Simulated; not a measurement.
One change: `FC[S][SnH2][Cl]` becomes `FCSS`.

PBE0-D4/def2-TZVP geometries, multiplicity 1. Each molecule was computed in one conformer, which needn't be the lowest.

Elements past krypton have def2 core potentials.

```csv
property,`FC[S][SnH2][Cl]`
HOMO energy (PBE0/def2-TZVPP) / eV,-7.67
HOMO energy (PBE/def2-TZVPP) / eV,-6.44
size of the dipole moment (B3LYP/def2-TZVPP) / D,1.19
HOMO energy (ωB97M-V/def2-TZVPP) / eV,-9.86
LUMO energy (PBE0/def2-TZVPP) / eV,-1.23
HOMO–LUMO gap (B3LYP/def2-TZVPP) / eV,5.92
```

(1) Give the same properties after the change, and the shifts. (Estimate.)

Answers

(1) Computed: 
```
                                        property  `FCSS`  shift
              HOMO energy (PBE0/def2-TZVPP) / eV   -7.51   0.16
               HOMO energy (PBE/def2-TZVPP) / eV   -6.29   0.15
size of the dipole moment (B3LYP/def2-TZVPP) / D    0.77  -0.42
           HOMO energy (ωB97M-V/def2-TZVPP) / eV   -9.68   0.18
              LUMO energy (PBE0/def2-TZVPP) / eV   -0.85   0.38
           HOMO–LUMO gap (B3LYP/def2-TZVPP) / eV    6.18   0.26
```

With PBE0 the HOMO rises by 0.16 eV and the LUMO rises by 0.38 eV, so the gap widens by about 0.22 eV. PBE moves the HOMO by 0.15 eV and ωB97M-V by 0.18 eV. Dipoles are sizes alone; their direction can turn.

B3LYP here is the variant with VWN-RPA as its local correlation; programs differ in this.

Positive LUMOs are unbound, so they and the gaps depend on the basis.

Wall times of runs on species here (7 to 9 atoms): PBE0-D4/def2-TZVPP single point (2 runs), 2.4 to 7 s each on 2 to 4 threads; B97M-V/def2-TZVPP single point, 8.5 s on 2 threads; PBE0-D4/def2-TZVP relaxation (2 runs), 24 to 91 s each on 2 to 4 threads; PBE0-D4/def2-TZVP vibrational analysis, 75 s on 2 threads. They ran on Arm Neoverse N1 or Arm Neoverse V2. The hosts were shared, and the program was a development build.
